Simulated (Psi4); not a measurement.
# Nuclear repulsion and electron count by hand

System: AlCl2, doublet, geometry from GFN2-xTB (such geometries of metal compounds can be far from the true shape). Level: CAM-B3LYP/3-21G run with Psi4. Sums are taken with unrounded values, so a last digit can differ.

Coordinates (Å):

```
atom         x         y         z
----  --------  --------  --------
Al1    0.00160   0.63542   0.02351
Cl2    1.85129  -0.24859   0.01717
Cl3   -1.85251  -0.23732  -0.03515
```

Question: Work out the nuclear repulsion energy and the numbers of alpha and beta electrons.

Answer: In atomic units each pair adds Z_i Z_j / r_ij, with r in bohr (1 bohr = 0.529177 Å).
| pair | r (Å) | r (bohr) | Z_i Z_j | term (Eh) |
|---|---|---|---|---|
| Al1-Cl2 | 2.0501 | 3.8741 | 221 | 57.0454 |
| Al1-Cl3 | 2.0501 | 3.8741 | 221 | 57.0454 |
| Cl2-Cl3 | 3.7042 | 6.9999 | 289 | 41.2863 |
The sum is 155.3771 Eh; Psi4 gives 155.3771 Eh. The atomic numbers add up to 47, so at charge +0 there are 47 electrons; multiplicity 2 means 1 unpaired, so 24 alpha and 23 beta.
